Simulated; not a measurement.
`N#CB(F)Cl` + `OC(F)(F)F` → `FB(Cl)OC(F)(F)F` + `C#N`  (ligand exchange at a B–C bond)

Calculated with an electronic-structure code (gas phase, PBE0-D4/def2-TZVP geometries, no zero-point term in ΔE). CBS: MP2 limit from def2 TZ/QZ plus the TZ coupled-cluster correction, frozen cores. This one scheme is used for every species. Functionals use def2-TZVPP. B3LYP here is the variant with VWN-RPA as its local correlation; programs differ in this. One conformer a species, not always the lowest.

```tsv
level	ΔE (kcal/mol)	difference from CCSD(T)/CBS
revPBE-D4	-14.6	2.9
B3LYP-D4	-16.8	0.7
ωB97X-V	-17.5	0.0
PBE	-13.8	3.7
r2SCAN	-16.5	1.0
r2SCAN0	-17.3	0.2
LC-ωPBE	-16.8	0.7
RPA@PBE/def2-TZVPP	-17.1	0.4
HF/def2-TZVPP	-19.5	-2.0
MP2/CBS(def2)	-16.8	0.7
CCSD(T)/CBS	-17.5	0
```

Largest T1 diagnostic among the species: 0.014.

In def2-TZVPP, CCSD(T) changes the Hartree–Fock value by +2.1 kcal/mol (the triples alone add +0.5 kcal/mol) and MP2 changes it by +2.9 kcal/mol. Leaving LDA and LC-ωPBE aside and taking each functional with its dispersion term where it has one, the values, not all of them listed here, spread over 4.1 kcal/mol, from BHLYP-D4 to PBE-D4. LDA lies −2.3 kcal/mol from PBE without D4.

CCSD(T)/CBS has its own doubt, a few kJ/mol and more with outer-core shells, so smaller differences from it don't rank the levels.

Wall-clock times of runs on species here (3 to 8 atoms): revPBE-D4/def2-TZVPP single point (4 runs), 0.25 to 2.9 s each on 2 threads; PBE0-D4/def2-TZVP vibrational analysis (4 runs), 3.6 s to 1.8 min each on 2 threads, plus one NVIDIA H100 GPU for one of the runs. The processor was AMD EPYC 7R13 (where recorded). Some hosts and some GPUs were shared, and the program was a development build.
